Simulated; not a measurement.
Reactions of C2H3F2Ga (`FC=[C](F)[GaH2]`).

Program: an electronic-structure code. Geometries: PBE0-D4/def2-TZVP. ΔE: electronic, gas phase. CCSD(T)/CBS adds triple-zeta CCSD(T) − MP2 to the extrapolated MP2 energy (def2 sets, frozen cores). This one scheme is used for every species, atoms too. Double bonds are as drawn, so ΔE can hold a change between cis and trans. DFT in def2-TZVPP. Open shells (•) are unrestricted, without spin–orbit coupling. Spin–orbit coupling would lower the free atoms: a little for C, F; clearly for Ga. Bonds to As, Ga are less sure, by a few kJ/mol each and by 10 to 20 or more in all where they break to atoms, as the def2 sets lack core-valence functions. Scalar relativity is left out up to krypton. One conformer a species, not always the lowest. Close contacts that the SMILES don't draw, and that count in the energies: Ga···S 2.53 Å in `S[PH][GaH2]`.

| reaction | CCSD/CBS(def2) (kJ/mol) | B2PLYP (kJ/mol) | B97M-V (kJ/mol) |
| --- | --- | --- | --- |
| `F/C=[C](/F)[GaH2]` + `[AsH3]` → `[GaH2][AsH2]` + `F/C=C/F` | -58 | -57 | -51 |
| `F/C=[C](/F)[GaH2]` + H₂ → `F/C=C/F` + `[GaH3]` | -13 | -14 | -22 |
| `F/C=[C](/F)[GaH2]` + H₂ → `C=[C](F)[GaH2]` + H–F | -122 | -110 | -102 |
| `F/C=[C](/F)[GaH2]` + `PS` → `S[PH][GaH2]` + `F/C=C/F` | -54 | -51 | -59 |
| `F/C=[C](/F)[GaH2]` + `O[SiH](S)Cl` → `S[SiH](Cl)[O][GaH2]` + `F/C=C/F` | -89 | -90 | -89 |
| `F/C=[C](/F)[GaH2]` + `CC` → `CC/C(F)=C\F` + `[GaH3]` | 23 | 25 | 13 |
| `F/C=[C](/F)[GaH2]` + BH₃ → `[BH2][GaH2]` + `F/C=C/F` | 14 | 17 | 8 |
| `F/C=[C](/F)[GaH2]` + `N#CO` → `N#C[O][GaH2]` + `F/C=C/F` | -99 | -105 | -102 |
| `F/C=[C](/F)[GaH2]` → 2 C• + 2 F• + Ga• + 3 H• | 2714 | 2737 | 2788 |
| `F/C=[C](/F)[GaH2]` + `BN` → `B[NH][GaH2]` + `F/C=C/F` | -39 | -37 | -34 |

**Question.** Give the CCSD(T)/CBS values in the same order. (Estimate.)

**Answer.** The calculation gave: -57, -7, -119, -59, -87, 25, 15, -97, 2771, -38 kJ/mol.

Largest T1 diagnostic: 0.015, for `N#C[O][GaH2]`.

Wall times of runs on species here (2 to 12 atoms): PBE0-D4/def2-TZVPP single point (20 runs), 0.05 to 4.9 s each; B97M-V/def2-TZVPP single point (20 runs), 0.15 to 13 s each; CCSD(T)/def2-TZVPP single point (20 runs), 0.1 s to 5.2 min each; PBE0-D4/def2-TZVP relaxation (20 runs), 0.15 s to 3 min each; PBE0-D4/def2-TZVP vibrational analysis (20 runs), 0.15 s to 2.6 min each. They ran on 2 to 4 threads of various AMD EPYC, Arm Neoverse and Intel Xeon processors (where recorded). Some hosts were shared, and the program was a development build.
